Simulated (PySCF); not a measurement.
# [Gd(mal)]2+ relaxed at several levels

Computed with PySCF 2.14.0, def2-SVP on the ligands, density fitting, scalar-relativistic core potentials, no spin-orbit coupling, vacuum. Each row is relaxed at its own level from the same template. Distances are means of the shortest metal–ligand contacts, charges and spins Mulliken's; removal energies are rigid, with the ligand's formal charge and no counterpoise, so too large; for an anion taken off a cation in vacuum most of it is the attraction of opposite charges, and multiply charged cations can part far more cheaply with an electron moved from ligand to metal. lcecp potentials hold a fixed number of 4f electrons in the core, out of states, spins and gaps. Ligands: mal malondialdehyde enolate.

```tsv
level	basis on the metal	point group	M–mal (Å)	charge on M (e)	removal of one mal (eV)	strongest infrared band, degenerate modes summed (cm⁻¹)	unstable modes (below −25 cm⁻¹)
PBE	lcecp-1-SVP with ECP53	C2v	2.080	1.73	26.56	1518	0
```

Problem. What does the calculation give for BP86, lcecp-1-SVP with ECP53?

Solution. point group: C2v, M–mal (Å): 2.081, charge on M (e): 1.74, removal of one mal (eV): 26.44, strongest infrared band, degenerate modes summed (cm⁻¹): 1511, unstable modes (below −25 cm⁻¹): 0.
```xyz
9

Gd    0.0000    0.0000   -0.5452
O     1.3180    0.0000    1.0647
O    -1.3180    0.0000    1.0647
C     1.2310    0.0000    2.3812
C    -1.2310    0.0000    2.3812
C     0.0000    0.0000    3.0574
H     2.1981    0.0000    2.9251
H    -2.1981    0.0000    2.9251
H     0.0000    0.0000    4.1594
```

One start shape was tried for each, so a minimum needn't be the lowest isomer.

Time and hardware: 8 timed runs behind this (inputs of 9 atoms) took 0.1 s to 4.2 min of wall time each (median 34 s), on 2 threads of Arm Neoverse N1 or Intel Xeon 6975P-C (Granite Rapids). The hosts were shared with other jobs, which can slow a run.
